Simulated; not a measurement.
Values are calculated unless marked as measured or tabulated.
Isoelectronic series with 63 electrons, each ion in its NIST ground configuration. Code: a radial shooting solver on a logarithmic mesh with Libxc functionals. Model: scalar-relativistic Kohn-Sham, PBE, spin-polarised, spherical densities, point nucleus; open shells are filled with parallel spins first (spin-orbit coupling, left out, can overturn this in heavy ions). Total energies (hartree) and orbital eigenvalues (eV) (* marks an orbital that is empty in some or all of the ions):

ion             configuration  E (hartree)   6s down*     6s up*      4f up
Eu               [Xe] 4f7 6s2  -10844.3705    -3.4586    -3.7228    -4.0990
Lu8+   [Kr] 4d10 4f13 5s2 5p2  -14544.3750   -80.3445   -81.8903  -133.8888
Au16+  [Kr] 4d10 4f14 5s2 5p1  -18923.7012  -225.1492  -226.4702  -412.9826
Fr24+  [Kr] 4d10 4f14 5s2 5p1  -24026.5260  -431.6076  -433.3217  -821.5304
Am32+  [Kr] 4d10 4f14 5s2 5p1  -29925.6567  -700.6332  -702.7320  -1344.320
Lr40+  [Kr] 4d10 4f14 5s2 5p1  -36729.4401  -1036.715  -1039.226  -1978.382

Timing: 6 timed runs behind this needed 0.27 to 2.9 s of wall time each (median 0.29 s), on one thread of Arm Neoverse V2. The hosts were shared with other jobs, which can slow a run.
